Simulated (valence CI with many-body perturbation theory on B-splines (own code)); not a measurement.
# Rn⁶³⁺: magnetic and hyperfine properties of the levels

Computed by valence CI with perturbative core correlation (CI+MBPT): five valence electrons over a frozen Dirac-Fock core [Ar], radial functions for each j: 7 s, 7 p, 8 d, 6 f, 4 g, 1 h, with the one-electron correlation potential Σ1, the two-electron term Σ2, the three-electron term Σ3, Breit, model QED; selected CI, second order for the rest, scaled by the run's own slope (own B-spline code, finite nucleus).

The last digits are not significant, and no measured levels were compared; by estimate large intervals hold to a few tenths of a per cent, small ones and those within an open d or f shell to about a per cent. Excitations out of the core, of the other parity, are not computed and may begin above about 306 eV (a cautious bound); beyond it only levels of the ground parity were kept, without lifetimes. Only levels of the ground parity were solved; by the run's estimate the other parity begins above the list, which can be wrong where configurations are misplaced.

A/g_I is the dipole constant over the nuclear g factor μ/I (μ in nuclear magnetons, uniformly magnetised nucleus), B/Q the quadrupole constant per barn. Both hold the static response of the core; the bare values leave it out. Large factors of s and p1/2 electrons are usually good to 5 to 10 %; those of open d and f shells near neutrality can be off by tens of per cent, and small factors of p3/2, d and f electrons come from cancelling terms and can be off by a factor of two or in sign, in half-filled shells by more. B is blank for J = 1/2, where it vanishes, and for nearly pure S terms. Energies count from the lowest level.

Levels are named by their leading jj configuration (3d3/2^4 stands for four electrons in 3d with j = 3/2), which in mixed levels can hold well under half, so a name can repeat and another be missing. Letters in brackets count levels of one name in rising energy.

```tsv
Level	E (eV)	g	A/g_I (MHz)	A/g_I bare	B/Q (MHz/b)	B/Q bare
(3d3/2^4 3d5/2) J=5/2	0.00	1.230	64400	65900	129000	129000
(3d3/2^3 3d5/2^2) J=5/2 [a]	129.89	1.313	37400	39200	42900	42900
(3d3/2^3 3d5/2^2) J=7/2 [a]	143.05	1.157	74100	75200	135000	136000
(3d3/2^3 3d5/2^2) J=11/2	143.79	1.085	97300	98000	-10500	-11000
(3d3/2^3 3d5/2^2) J=3/2 [a]	146.03	1.113	97900	98800	111000	112000
(3d3/2^3 3d5/2^2) J=9/2	151.52	1.121	86200	87200	140000	140000
(3d3/2^3 3d5/2^2) J=5/2 [b]	156.85	1.117	88700	89700	-13500	-13500
(3d3/2^3 3d5/2^2) J=7/2 [b]	161.78	1.057	106000	107000	-152000	-153000
(3d3/2^3 3d5/2^2) J=1/2	163.18	1.723	-52100	-48300		
(3d3/2^3 3d5/2^2) J=3/2 [b]	185.34	0.803	169000	168000	-153000	-154000
(3d3/2^2 3d5/2^3) J=5/2 [a]	271.51	1.327	25000	26900	5190	5240
(3d3/2^2 3d5/2^3) J=11/2	281.87	1.086	94200	95000	1390	1410
(3d3/2^2 3d5/2^3) J=7/2 [a]	282.28	1.203	62400	63800	-3450	-3480
(3d3/2^2 3d5/2^3) J=9/2 [a]	284.59	1.135	81100	82100	-8650	-8710
(3d3/2^2 3d5/2^3) J=13/2	287.31	1.060	102000	103000	-72.0	-59.9
(3d3/2^2 3d5/2^3) J=1/2 [a]	292.06	0.405	284000	281000		
(3d3/2^2 3d5/2^3) J=3/2 [a]	293.29	1.150	78500	79500	1770	1750
(3d3/2^2 3d5/2^3) J=5/2 [b]	294.02	1.017	113000	114000	-7920	-7940
(3d3/2^2 3d5/2^3) J=9/2 [b]	300.07	1.090	93600	94400	2110	2130
(3d3/2^2 3d5/2^3) J=7/2 [b]	302.93	0.974	126000	126000	-2170	-2190
(3d3/2^2 3d5/2^3) J=3/2 [b]	305.88	0.856	157000	156000	8000	8110
(3d3/2^2 3d5/2^3) J=5/2 [c]	306.46	1.044	106000	106000	7360	7370
(3d3/2^2 3d5/2^3) J=7/2 [c]	313.96	1.020	113000	114000	2020	2030
(3d3/2^2 3d5/2^3) J=1/2 [b]	314.43	1.732	-76800	-73000		
(3d3/2^2 3d5/2^3) J=9/2 [c]	324.80	1.099	91100	91900	26300	26500
(3d3/2^2 3d5/2^3) J=3/2 [c]	343.90	1.171	72400	73600	-22200	-22400
(3d3/2^2 3d5/2^3) J=5/2 [d]	349.52	1.168	72400	73500	19800	19900
(3d3/2 3d5/2^4) J=5/2 [a]	426.23	1.251	42200	43700	-51000	-51100
(3d3/2 3d5/2^4) J=7/2 [a]	437.44	1.169	72400	73600	-149000	-150000
(3d3/2 3d5/2^4) J=11/2	438.35	1.066	98600	99200	9390	9880
(3d3/2 3d5/2^4) J=3/2 [a]	441.41	1.012	105000	105000	-115000	-116000
(3d3/2 3d5/2^4) J=9/2	447.32	1.109	87100	87900	-159000	-160000
(3d3/2 3d5/2^4) J=5/2 [b]	453.27	1.103	88500	89300	25900	26000
(3d3/2 3d5/2^4) J=7/2 [b]	457.56	1.020	110000	110000	169000	170000
(3d3/2 3d5/2^4) J=1/2	465.34	1.412	-34100	-32000		
(3d3/2 3d5/2^4) J=3/2 [b]	485.94	0.844	166000	166000	169000	171000
(3d5/2^5) J=5/2	590.84	1.156	69100	70200	-157000	-158000
```

The calculation behind this took 44 s of wall time on one thread of Intel Xeon at 2.3 GHz. The host was shared, so the time is rough.
